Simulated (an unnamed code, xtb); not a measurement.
Pulling on the Si1–I2 bond in H3ISi (SMILES [SiH3]I) (multiplicity 1 held, fragments rigid). Energies count from the point at 2.459 Å.
Geometry at that point (charge 0, multiplicity 1):
```xyz
5

Si    -1.84126     0.04896     0.01805
I      0.61690    -0.01640    -0.00605
H     -2.27291     1.42565    -0.29298
H     -2.30384    -0.34793     1.36224
H     -2.34153    -0.89376    -1.00143
```

```csv
level,energy at R = 7.869 Å (kcal/mol)
GFN2-xTB,75.09
R-HF/def2-TZVPP,141.52
U-HF/def2-TZVPP,56.50
R-PBE/def2-TZVPP,91.84
U-PBE/def2-TZVPP,78.36
R-r2SCAN/def2-TZVPP,99.57
U-r2SCAN/def2-TZVPP,78.43
R-B3LYP/def2-TZVPP,99.14
U-B3LYP/def2-TZVPP,75.85
R-wB97X-V/def2-TZVPP,139.23
U-wB97X-V/def2-TZVPP,81.84
R-MP2/def2-TZVPP,92.29
U-MP2/def2-TZVPP,80.24
R-SCS-MP2/def2-TZVPP,81.94
U-SCS-MP2/def2-TZVPP,78.64
R-CCSD/def2-TZVPP,96.63
U-CCSD/def2-TZVPP,75.21
R-CCSD(T)/def2-TZVPP,33.43
U-CCSD(T)/def2-TZVPP,77.32
"CASSCF(6,4)/def2-TZVPP",67.68
"SC-NEVPT2 on CASSCF(6,4)/def2-TZVPP",76.13
"FIC-NEVPT4(SD) on CASSCF(6,4)/def2-TZVPP",76.46
"FIC-MRCISD on CASSCF(6,4)/def2-TZVPP",75.80
"FIC-MRCISD+Q on CASSCF(6,4)/def2-TZVPP",76.86
```

The rows run from 33.43 (R-CCSD(T)/def2-TZVPP) to 141.52 kcal/mol (R-HF/def2-TZVPP). In def2-TZVPP the value moves R-HF 141.52, R-MP2 92.29, R-CCSD 96.63, R-CCSD(T) 33.43, a shift of -108.08 from R-HF to R-CCSD(T). At this distance restricted coupled cluster fails: R-CCSD ends too high and R-CCSD(T) has turned over and lies far too low, so neither is the bond's true energy (U-CCSD(T) gives 77.32 and FIC-MRCISD+Q 76.86). The 4 U-functionals in def2-TZVPP without D3 or D4 span 5.99, from U-B3LYP to U-wB97X-V.

R- and RO- levels are restricted; in cc, def2 and unpolarised 6-31G sets they are followed outwards from rest. U- levels take the lowest unrestricted solution at each point, which mixes spins at long bonds. Active spaces are followed from a long bond inwards. Curves can end on different states.

Correlated levels freeze the cores. Filled d and f shells under p-block atoms count as core.

Doubts at one or more of the structures used: a restricted determinant that unrestricted orbitals would lower (R-HF/def2-TZVPP, R-PBE/def2-TZVPP, R-r2SCAN/def2-TZVPP, R-B3LYP/def2-TZVPP, R-wB97X-V/def2-TZVPP, R-MP2/def2-TZVPP, R-SCS-MP2/def2-TZVPP, R-CCSD/def2-TZVPP, R-CCSD(T)/def2-TZVPP); a spin-contaminated determinant (U-HF/def2-TZVPP, U-PBE/def2-TZVPP, U-r2SCAN/def2-TZVPP, U-B3LYP/def2-TZVPP, U-wB97X-V/def2-TZVPP, U-MP2/def2-TZVPP, U-SCS-MP2/def2-TZVPP, U-CCSD/def2-TZVPP, U-CCSD(T)/def2-TZVPP); other coupled-cluster roots lie near (R-CCSD/def2-TZVPP, R-CCSD(T)/def2-TZVPP); T1 above 0.05 (R-CCSD/def2-TZVPP, R-CCSD(T)/def2-TZVPP); active orbitals that take no part (CASSCF(6,4)/def2-TZVPP, SC-NEVPT2 on CASSCF(6,4)/def2-TZVPP, FIC-NEVPT4(SD) on CASSCF(6,4)/def2-TZVPP, FIC-MRCISD on CASSCF(6,4)/def2-TZVPP, FIC-MRCISD+Q on CASSCF(6,4)/def2-TZVPP).

Codes used: unnamed code (Gaussian orbitals); xtb for the GFN methods. Each number belongs to the level named beside it. In def2 rows elements past Kr take small-core potentials, without spin–orbit coupling. The GFN methods have no spin term and hold the electronic entropy of 300 K.

The unnamed code is an electronic-structure program.
